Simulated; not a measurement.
Born–Oppenheimer molecular dynamics of C₂H₇NOSSn (13 atoms, charge 0, multiplicity 1). It starts from a relaxed structure.

All numbers below come from an electronic-structure code, RKS PBE/def2-SVP.

| Property | Result |
| --- | --- |
| ensemble | NVT, Langevin thermostat |
| time step | 1 fs |
| steps asked | 100 |
| set temperature | 1000 K |
| friction | 0.5 /fs |
| seed | 350279 |

First frame:

```xyz
13
Properties=species:S:1:pos:R:3
C -2.009 1.246 -0.235
N -0.800 1.393 0.548
C 0.036 0.435 0.612
S 1.581 0.635 1.548
O -0.101 -0.788 0.075
Sn 1.490 -1.942 -0.573
H -2.198 2.182 -0.804
H -1.998 0.387 -0.943
H -2.882 1.112 0.442
H 1.540 1.995 1.547
H 0.593 -3.185 -1.361
H 2.433 -0.990 -1.654
H 2.335 -2.515 0.814
```

(1) What does the run give?

(2) What happens to the structure?

(3) How do temperature and energy run in time?

Results:

(1) The run went to its last step.

| Property | Result |
| --- | --- |
| steps done | 100 |
| time covered | 100 fs |
| mean temperature over the second half | 1007 K |
| spread of the potential energy over the second half | 14.2 meV per atom |
| mean potential energy of the second half above the start | 89.3 meV per atom |

A run of 0.1 ps of so small a system gives no equilibrium averages. The friction is so strong that the motion is overdamped, so the time scale means little.

(2) The same pairs are bonded in the first frame and the last. Pairs count as bonded within 1.25 times the sum of covalent radii (0.12 Å more for H–H). The details hang on the random start.

(3) 
| time (fs) | T (K) | potential energy less start (eV) |
| --- | --- | --- |
| 0 | 923 | 0.000 |
| 3 | 1161 | 0.297 |
| 6 | 692 | 0.407 |
| 9 | 694 | 0.508 |
| 12 | 1039 | 0.526 |
| 15 | 716 | 0.518 |
| 18 | 1058 | 0.454 |
| 21 | 1016 | 0.508 |
| 24 | 743 | 0.718 |
| 27 | 855 | 0.543 |
| 30 | 682 | 0.770 |
| 33 | 1111 | 1.016 |
| 36 | 997 | 1.191 |
| 39 | 798 | 1.452 |
| 42 | 864 | 1.017 |
| 45 | 792 | 0.975 |
| 48 | 910 | 1.440 |
| 51 | 1045 | 1.468 |
| 54 | 887 | 1.224 |
| 57 | 997 | 1.141 |
| 60 | 1061 | 1.141 |
| 63 | 1453 | 1.059 |
| 66 | 1380 | 1.342 |
| 69 | 408 | 1.625 |
| 72 | 749 | 1.082 |
| 75 | 735 | 0.948 |
| 78 | 904 | 0.838 |
| 81 | 724 | 0.953 |
| 84 | 1403 | 1.252 |
| 87 | 1407 | 1.168 |
| 90 | 931 | 1.168 |
| 93 | 1013 | 1.001 |
| 96 | 1259 | 1.212 |
| 99 | 944 | 1.168 |

Time of the run: 5.9 min on 2 threads of Arm Neoverse N1, on a shared host, peak memory 0.18 GiB.
